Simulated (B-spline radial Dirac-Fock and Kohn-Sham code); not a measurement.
## Pa⁷⁵⁺: scattering cross sections and density moments

System: the Pa⁷⁵⁺ ion, configuration [Ne] 3s2 3p4.

Method: configuration-average Dirac-Fock orbitals. Computed with a radial finite-basis atomic code.

| Item | Value |
| --- | --- |
| Sum of ⟨r⟩ | 1.301 bohr |
| Sum of ⟨r²⟩ | 0.1665 bohr² |
| Sum of ⟨1/r⟩ | 519.10 per bohr |
| Langevin diamagnetic susceptibility | -0.132 × 10⁻⁶ cm³/mol |
| Lamb shielding (α²/3)Σ⟨1/r⟩ | 9214 ppm |

Coherent scattering is the Thomson cross section weighted by f₀², without anomalous dispersion; incoherent scattering is Klein-Nishina weighted by S. The Lamb formula is the non-relativistic shielding expression. Electron correlation is left out. A dash stands where the photon energy is too low for the impulse approximation behind that column.

```csv
hν (keV),coherent (b),incoherent (b),incoherent per electron (b)
1,170.2,–,–
2,170.0,–,–
5,168.2,–,–
10,162.2,–,–
20,141.9,–,–
50,78.41,2.902,0.181
100,36.47,4.232,0.265
200,13.06,4.758,0.297
```
